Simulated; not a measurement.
# Molecular dynamics of Cl2GaH6NSi

Input:

```yaml
crystal:
  periodic: [false, false, false]
  atoms:
    - { symbol: Ga, position_ang: [0.129886, 0.346946, 0.280879] }
    - { symbol: "N", position_ang: [-0.143762, -0.372867, 2.019626] }
    - { symbol: H, position_ang: [-0.849049, -1.116828, 2.126193] }
    - { symbol: H, position_ang: [0.68968, -0.586444, 2.587045] }
    - { symbol: Cl, position_ang: [2.145068, 0.849276, -0.202772] }
    - { symbol: Cl, position_ang: [-1.268075, -0.286525, -1.200333] }
    - { symbol: Si, position_ang: [-0.898446, 2.662449, 1.092652] }
    - { symbol: H, position_ang: [-2.382027, 2.830027, 1.288338] }
    - { symbol: H, position_ang: [-0.134305, 3.605708, 1.983597] }
    - { symbol: H, position_ang: [-0.584286, 3.036868, -0.337943] }
    - { symbol: H, position_ang: [-0.586287, 1.081891, 1.851616] }
basis:
  gaussian: { orbitals: def2-SVP }
hamiltonian:
  xc: lda
md:
  timestep: 0.5
  n_steps: 200
  ensemble: nve
  temperature: 300.0
  initial_velocities: maxwell_boltzmann
  seed: 5870
```

Run as:

```bash
$ dft run input.yaml --threads 4 --pin off --max-ram 5120MiB --backend cpu --events-out ev --progress --plain --runs-dir out
```

It starts at the highest image of a converged band. Of that band: A structure lower than the last end lies on the path between it and the top, so the climb from that side starts below the end, which may itself be a saddle point or a shallow side well. Neighbouring images differ by up to 1.8 eV, so the band resolves the path poorly. A vibrational analysis at the climbing image gives one clearly imaginary mode, 952i cm⁻¹: a first-order saddle point.

Output, in part (one step line in 3, the closing report, with atoms numbered from 0):

```
md step     0: t =     0.00 fs  T =   300.0 K  F+E_penalty+E_count = -86664.28893302 eV  E_kin = 0.349002 eV  conserved = -86663.93993103 eV  (29 SCF iters)
md step     3: t =     1.50 fs  T =   237.3 K  F+E_penalty+E_count = -86664.21480318 eV  E_kin = 0.276118 eV  conserved = -86663.93868470 eV  (32 SCF iters)
md step     6: t =     3.00 fs  T =   170.5 K  F+E_penalty+E_count = -86664.13621458 eV  E_kin = 0.198371 eV  conserved = -86663.93784338 eV  (31 SCF iters)
md step     9: t =     4.50 fs  T =   187.2 K  F+E_penalty+E_count = -86664.15669205 eV  E_kin = 0.217835 eV  conserved = -86663.93885720 eV  (30 SCF iters)
md step    12: t =     6.00 fs  T =   197.5 K  F+E_penalty+E_count = -86664.16861607 eV  E_kin = 0.229722 eV  conserved = -86663.93889438 eV  (30 SCF iters)
md step    15: t =     7.50 fs  T =   190.3 K  F+E_penalty+E_count = -86664.15986862 eV  E_kin = 0.221425 eV  conserved = -86663.93844368 eV  (30 SCF iters)
md step    18: t =     9.00 fs  T =   193.4 K  F+E_penalty+E_count = -86664.16419271 eV  E_kin = 0.224957 eV  conserved = -86663.93923538 eV  (30 SCF iters)
md step    21: t =    10.50 fs  T =   146.4 K  F+E_penalty+E_count = -86664.10875667 eV  E_kin = 0.170318 eV  conserved = -86663.93843910 eV  (30 SCF iters)
md step    24: t =    12.00 fs  T =   126.0 K  F+E_penalty+E_count = -86664.08430677 eV  E_kin = 0.146629 eV  conserved = -86663.93767759 eV  (30 SCF iters)
md step    27: t =    13.50 fs  T =   198.9 K  F+E_penalty+E_count = -86664.17040197 eV  E_kin = 0.231417 eV  conserved = -86663.93898513 eV  (30 SCF iters)
md step    30: t =    15.00 fs  T =   242.5 K  F+E_penalty+E_count = -86664.22151908 eV  E_kin = 0.282163 eV  conserved = -86663.93935646 eV  (30 SCF iters)
md step    33: t =    16.50 fs  T =   216.1 K  F+E_penalty+E_count = -86664.18981117 eV  E_kin = 0.251340 eV  conserved = -86663.93847106 eV  (30 SCF iters)
md step    36: t =    18.00 fs  T =   201.9 K  F+E_penalty+E_count = -86664.17353753 eV  E_kin = 0.234909 eV  conserved = -86663.93862855 eV  (30 SCF iters)
md step    39: t =    19.50 fs  T =   200.1 K  F+E_penalty+E_count = -86664.17133439 eV  E_kin = 0.232733 eV  conserved = -86663.93860113 eV  (30 SCF iters)
md step    42: t =    21.00 fs  T =   218.3 K  F+E_penalty+E_count = -86664.19207045 eV  E_kin = 0.253969 eV  conserved = -86663.93810113 eV  (30 SCF iters)
md step    45: t =    22.50 fs  T =   287.7 K  F+E_penalty+E_count = -86664.27388353 eV  E_kin = 0.334655 eV  conserved = -86663.93922853 eV  (30 SCF iters)
md step    48: t =    24.00 fs  T =   301.5 K  F+E_penalty+E_count = -86664.29022553 eV  E_kin = 0.350776 eV  conserved = -86663.93944991 eV  (29 SCF iters)
md step    51: t =    25.50 fs  T =   238.1 K  F+E_penalty+E_count = -86664.21499770 eV  E_kin = 0.276945 eV  conserved = -86663.93805287 eV  (29 SCF iters)
md step    54: t =    27.00 fs  T =   233.2 K  F+E_penalty+E_count = -86664.20934932 eV  E_kin = 0.271299 eV  conserved = -86663.93805064 eV  (29 SCF iters)
md step    57: t =    28.50 fs  T =   289.8 K  F+E_penalty+E_count = -86664.27626172 eV  E_kin = 0.337105 eV  conserved = -86663.93915635 eV  (29 SCF iters)
md step    60: t =    30.00 fs  T =   310.8 K  F+E_penalty+E_count = -86664.30001711 eV  E_kin = 0.361538 eV  conserved = -86663.93847876 eV  (29 SCF iters)
md step    63: t =    31.50 fs  T =   341.0 K  F+E_penalty+E_count = -86664.33551706 eV  E_kin = 0.396663 eV  conserved = -86663.93885421 eV  (29 SCF iters)
md step    66: t =    33.00 fs  T =   350.5 K  F+E_penalty+E_count = -86664.34709785 eV  E_kin = 0.407797 eV  conserved = -86663.93930070 eV  (29 SCF iters)
md step    69: t =    34.50 fs  T =   308.4 K  F+E_penalty+E_count = -86664.29667023 eV  E_kin = 0.358732 eV  conserved = -86663.93793841 eV  (29 SCF iters)
md step    72: t =    36.00 fs  T =   344.7 K  F+E_penalty+E_count = -86664.33890145 eV  E_kin = 0.401004 eV  conserved = -86663.93789720 eV  (30 SCF iters)
md step    75: t =    37.50 fs  T =   456.4 K  F+E_penalty+E_count = -86664.47059773 eV  E_kin = 0.530903 eV  conserved = -86663.93969514 eV  (30 SCF iters)
md step    78: t =    39.00 fs  T =   475.5 K  F+E_penalty+E_count = -86664.49233246 eV  E_kin = 0.553201 eV  conserved = -86663.93913115 eV  (30 SCF iters)
md step    81: t =    40.50 fs  T =   445.7 K  F+E_penalty+E_count = -86664.45664181 eV  E_kin = 0.518523 eV  conserved = -86663.93811912 eV  (31 SCF iters)
md step    84: t =    42.00 fs  T =   462.0 K  F+E_penalty+E_count = -86664.47630307 eV  E_kin = 0.537454 eV  conserved = -86663.93884920 eV  (30 SCF iters)
md step    87: t =    43.50 fs  T =   471.4 K  F+E_penalty+E_count = -86664.48691585 eV  E_kin = 0.548404 eV  conserved = -86663.93851179 eV  (30 SCF iters)
md step    90: t =    45.00 fs  T =   501.6 K  F+E_penalty+E_count = -86664.52165239 eV  E_kin = 0.583522 eV  conserved = -86663.93813024 eV  (29 SCF iters)
md step    93: t =    46.50 fs  T =   573.7 K  F+E_penalty+E_count = -86664.60693557 eV  E_kin = 0.667372 eV  conserved = -86663.93956330 eV  (29 SCF iters)
md step    96: t =    48.00 fs  T =   556.4 K  F+E_penalty+E_count = -86664.58671727 eV  E_kin = 0.647315 eV  conserved = -86663.93940268 eV  (29 SCF iters)
md step    99: t =    49.50 fs  T =   475.2 K  F+E_penalty+E_count = -86664.49051431 eV  E_kin = 0.552846 eV  conserved = -86663.93766835 eV  (29 SCF iters)
md step   102: t =    51.00 fs  T =   487.8 K  F+E_penalty+E_count = -86664.50602552 eV  E_kin = 0.567480 eV  conserved = -86663.93854572 eV  (28 SCF iters)
md step   105: t =    52.50 fs  T =   528.3 K  F+E_penalty+E_count = -86664.55361952 eV  E_kin = 0.614572 eV  conserved = -86663.93904764 eV  (29 SCF iters)
md step   108: t =    54.00 fs  T =   541.4 K  F+E_penalty+E_count = -86664.56831399 eV  E_kin = 0.629888 eV  conserved = -86663.93842601 eV  (30 SCF iters)
md step   111: t =    55.50 fs  T =   570.3 K  F+E_penalty+E_count = -86664.60255131 eV  E_kin = 0.663443 eV  conserved = -86663.93910858 eV  (30 SCF iters)
md step   114: t =    57.00 fs  T =   556.0 K  F+E_penalty+E_count = -86664.58586544 eV  E_kin = 0.646831 eV  conserved = -86663.93903428 eV  (30 SCF iters)
md step   117: t =    58.50 fs  T =   519.1 K  F+E_penalty+E_count = -86664.54143586 eV  E_kin = 0.603839 eV  conserved = -86663.93759696 eV  (30 SCF iters)
md step   120: t =    60.00 fs  T =   581.2 K  F+E_penalty+E_count = -86664.61492554 eV  E_kin = 0.676152 eV  conserved = -86663.93877346 eV  (30 SCF iters)
md step   123: t =    61.50 fs  T =   642.1 K  F+E_penalty+E_count = -86664.68641913 eV  E_kin = 0.747023 eV  conserved = -86663.93939649 eV  (29 SCF iters)
md step   126: t =    63.00 fs  T =   632.0 K  F+E_penalty+E_count = -86664.67369715 eV  E_kin = 0.735183 eV  conserved = -86663.93851426 eV  (28 SCF iters)
md step   129: t =    64.50 fs  T =   628.1 K  F+E_penalty+E_count = -86664.66936589 eV  E_kin = 0.730638 eV  conserved = -86663.93872796 eV  (29 SCF iters)
md step   132: t =    66.00 fs  T =   619.4 K  F+E_penalty+E_count = -86664.65949523 eV  E_kin = 0.720519 eV  conserved = -86663.93897645 eV  (29 SCF iters)
md step   135: t =    67.50 fs  T =   597.6 K  F+E_penalty+E_count = -86664.63305671 eV  E_kin = 0.695207 eV  conserved = -86663.93784957 eV  (29 SCF iters)
md step   138: t =    69.00 fs  T =   649.4 K  F+E_penalty+E_count = -86664.69448294 eV  E_kin = 0.755457 eV  conserved = -86663.93902595 eV  (28 SCF iters)
md step   141: t =    70.50 fs  T =   669.9 K  F+E_penalty+E_count = -86664.71891434 eV  E_kin = 0.779278 eV  conserved = -86663.93963679 eV  (29 SCF iters)
md step   144: t =    72.00 fs  T =   598.6 K  F+E_penalty+E_count = -86664.63456401 eV  E_kin = 0.696424 eV  conserved = -86663.93814017 eV  (29 SCF iters)
md step   147: t =    73.50 fs  T =   574.2 K  F+E_penalty+E_count = -86664.60613974 eV  E_kin = 0.668026 eV  conserved = -86663.93811382 eV  (28 SCF iters)
md step   150: t =    75.00 fs  T =   605.3 K  F+E_penalty+E_count = -86664.64324968 eV  E_kin = 0.704163 eV  conserved = -86663.93908639 eV  (29 SCF iters)
md step   153: t =    76.50 fs  T =   613.4 K  F+E_penalty+E_count = -86664.65169335 eV  E_kin = 0.713551 eV  conserved = -86663.93814213 eV  (28 SCF iters)
md step   156: t =    78.00 fs  T =   667.0 K  F+E_penalty+E_count = -86664.71480832 eV  E_kin = 0.775966 eV  conserved = -86663.93884228 eV  (28 SCF iters)
md step   159: t =    79.50 fs  T =   702.7 K  F+E_penalty+E_count = -86664.75714828 eV  E_kin = 0.817494 eV  conserved = -86663.93965398 eV  (29 SCF iters)
md step   162: t =    81.00 fs  T =   647.6 K  F+E_penalty+E_count = -86664.69163674 eV  E_kin = 0.753432 eV  conserved = -86663.93820458 eV  (29 SCF iters)
md step   165: t =    82.50 fs  T =   636.0 K  F+E_penalty+E_count = -86664.67786546 eV  E_kin = 0.739861 eV  conserved = -86663.93800403 eV  (29 SCF iters)
md step   168: t =    84.00 fs  T =   688.1 K  F+E_penalty+E_count = -86664.73991639 eV  E_kin = 0.800477 eV  conserved = -86663.93943982 eV  (29 SCF iters)
md step   171: t =    85.50 fs  T =   676.0 K  F+E_penalty+E_count = -86664.72533751 eV  E_kin = 0.786436 eV  conserved = -86663.93890113 eV  (29 SCF iters)
md step   174: t =    87.00 fs  T =   643.0 K  F+E_penalty+E_count = -86664.68640345 eV  E_kin = 0.748014 eV  conserved = -86663.93838971 eV  (29 SCF iters)
md step   177: t =    88.50 fs  T =   634.0 K  F+E_penalty+E_count = -86664.67664370 eV  E_kin = 0.737520 eV  conserved = -86663.93912370 eV  (29 SCF iters)
md step   180: t =    90.00 fs  T =   592.6 K  F+E_penalty+E_count = -86664.62770204 eV  E_kin = 0.689428 eV  conserved = -86663.93827387 eV  (29 SCF iters)
md step   183: t =    91.50 fs  T =   591.2 K  F+E_penalty+E_count = -86664.62588163 eV  E_kin = 0.687821 eV  conserved = -86663.93806022 eV  (29 SCF iters)
md step   186: t =    93.00 fs  T =   643.9 K  F+E_penalty+E_count = -86664.68842812 eV  E_kin = 0.749052 eV  conserved = -86663.93937641 eV  (30 SCF iters)
md step   189: t =    94.50 fs  T =   630.3 K  F+E_penalty+E_count = -86664.67232004 eV  E_kin = 0.733268 eV  conserved = -86663.93905226 eV  (30 SCF iters)
md step   192: t =    96.00 fs  T =   586.2 K  F+E_penalty+E_count = -86664.61997149 eV  E_kin = 0.681980 eV  conserved = -86663.93799111 eV  (30 SCF iters)
md step   195: t =    97.50 fs  T =   604.9 K  F+E_penalty+E_count = -86664.64264274 eV  E_kin = 0.703682 eV  conserved = -86663.93896120 eV  (30 SCF iters)
md step   198: t =    99.00 fs  T =   613.1 K  F+E_penalty+E_count = -86664.65186280 eV  E_kin = 0.713236 eV  conserved = -86663.93862696 eV  (30 SCF iters)
md step   200: t =   100.00 fs  T =   618.6 K  F+E_penalty+E_count = -86664.65782440 eV  E_kin = 0.719592 eV  conserved = -86663.93823227 eV  (29 SCF iters)
Total energy: -86664.65786652 eV, -3184.8674331797 hartree
Atom 0 at     0.245438    -0.024358     0.276115 Å, force    -0.075402     0.140169    -0.295519 eV/Å
Atom 1 at     0.227546    -1.111647     1.727066 Å, force    -1.751019    -0.269060    -0.535905 eV/Å
Atom 2 at    -0.719741    -1.382624     2.136515 Å, force     1.402891     0.441502    -0.557506 eV/Å
Atom 3 at     0.824612    -0.656546     2.394651 Å, force     0.588370     0.112538     1.144623 eV/Å
Atom 4 at     2.091440     1.057066    -0.094236 Å, force    -0.657054    -0.347415     0.049070 eV/Å
Atom 5 at    -1.384813    -0.111462    -1.127184 Å, force     0.425306     0.001739     0.146831 eV/Å
Atom 6 at    -1.133417     3.379101     1.050804 Å, force    -0.227794     0.885363     0.266666 eV/Å
Atom 7 at    -2.209380     3.902493     0.132014 Å, force     0.076132    -0.007243     0.079251 eV/Å
Atom 8 at     0.126769     4.205018     0.922483 Å, force    -0.187478    -0.037595     0.156780 eV/Å
Atom 9 at    -0.810461     2.026573     0.619901 Å, force     0.240219    -1.063319    -0.293562 eV/Å
Atom 10 at    -1.672073     3.273401     2.464550 Å, force     0.165828     0.143321    -0.160729 eV/Å
Dipole moment:    -0.216235     0.135643     0.551650 e Å
```

The run went to its last step. The conserved energy stayed within 0.22 meV per atom of its start (net change 0.15 meV per atom), so the integration is sound. The kinetic energy rose, since the run started high on the potential surface and went downhill. It ends in pieces (Cl2GaH2N + H4Si), so much of that is their flight and rotation, not heat. A run of 0.1 ps of so small a system gives no equilibrium averages. The orbitals stay closed-shell, which can raise the energy where a bond breaks towards radicals; this wasn't checked here.

Between its relaxed ends the band would form Ga1–Si7, N2–H11 and break Si7–H11. These pairs go: Ga1–Si7 2.66 → 3.75 Å, N2–H11 1.53 → 4.84 Å, Si7–H11 1.78 → 1.52 Å. In the last frame they stand as before the step (other bonds may differ from the relaxed reactants and products). Also parted: Ga1–H11 1.88 → 4.40 Å. It ends as Cl2GaH2N + H4Si. Pairs count as bonded within 1.25 times the sum of covalent radii (0.12 Å more for H–H).

Last frame:

```xyz
11
Properties=species:S:1:pos:R:3
Ga 0.245 -0.024 0.276
N 0.228 -1.112 1.727
H -0.720 -1.383 2.136
H 0.825 -0.656 2.395
Cl 2.091 1.057 -0.094
Cl -1.385 -0.112 -1.127
Si -1.133 3.379 1.051
H -2.209 3.902 0.132
H 0.127 4.205 0.922
H -0.810 2.027 0.620
H -1.672 3.273 2.465
```

The run took 2.6 min on 4 threads of Intel(R) Xeon(R) CPU @ 2.60GHz (Ice Lake), on a shared host, peak memory 0.23 GiB.
